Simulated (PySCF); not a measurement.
This PySCF input asks for the NMR shieldings of `C[C@@H](Br)[Si@H](C)F`, C$_{3}$H$_{8}$BrFSi; the geometry comes from GFN2-xTB.

```python
import basis_set_exchange as bse
import numpy as np
from pyscf import gto, dft
from pyscf.prop import nmr

atoms = """
C    -2.156648    0.152978   -0.208841
C    -0.790137   -0.498463   -0.256441
Br   -0.428028   -1.136985   -2.098245
Si    0.653730    0.663851    0.210838
C     2.267675   -0.301715    0.361434
F     0.252933    1.246509    1.669132
H    -2.941023   -0.543125   -0.503853
H    -2.351930    0.487999    0.808756
H    -2.199413    1.018065   -0.868108
H    -0.790932   -1.413142    0.338846
H     0.668181    1.823001   -0.667270
H     2.192560   -1.076886    1.120901
H     2.539447   -0.778939   -0.574978
H     3.082906    0.356377    0.645665
"""
names = dict.fromkeys(["C", "Br", "Si", "F", "H"], "pcSseg-1")
basis = {el: gto.basis.parse(bse.get_basis(n, elements=[el], fmt="nwchem")) for el, n in names.items()}
mol = gto.M(atom=atoms, basis=basis, charge=0, verbose=0)
mf = dft.RKS(mol, xc="PBE0")
mf.grids.level = 2
mf.grids.alignment = dft.numint.BLKSIZE   # the property module wants whole blocks of grid points
mf.conv_tol = 1e-9
mf.kernel()

calc = nmr.RKS(mf)   # GIAO
C = mf.mo_coeff
Co = C[:, mf.mo_occ > 0]
resp = mf.gen_response(singlet=True, hermi=2)
def vind(x):   # induced exchange potential for any number of trial vectors
    d = np.einsum("pi,xij,qj->xpq", C, 2 * x.reshape(-1, C.shape[1], Co.shape[1]), Co, optimize=True)
    return np.einsum("xpq,pi,qj->xij", resp(d - d.transpose(0, 2, 1)), C, Co, optimize=True).ravel()
mo1, _ = nmr.rhf.solve_mo1(calc, with_cphf=vind)
sigma = calc.kernel(mo1)
for i, s in enumerate(sigma):   # ppm
    print("%2d %-2s %9.2f" % (i, mol.atom_pure_symbol(i), np.trace(s) / 3))
```

**Question.** What are the results?

**Answer.** 
```
 0 C     163.68
 1 C     140.32
 2 Br   2306.14
 3 Si    335.57
 4 C     189.76
 5 F     366.07
 6 H      29.70
 7 H      29.86
 8 H      30.16
 9 H      28.17
10 H      26.85
11 H      31.34
12 H      31.14
13 H      31.28
```

These numbers come from an equivalent density-fitted implementation of the same equations, which agrees with the script to about 0.01 ppm for H and up to a few tenths of a ppm for heavy atoms, so last digits may differ.

Relativistic effects, spin–orbit coupling among them, are left out; they matter for Br and for the light atoms bonded to it.

Size and cost of the density-fitted run: 173 basis functions, 47 s wall time on 1 thread of an Arm Neoverse N1, shared host; peak memory 0.84 GiB.
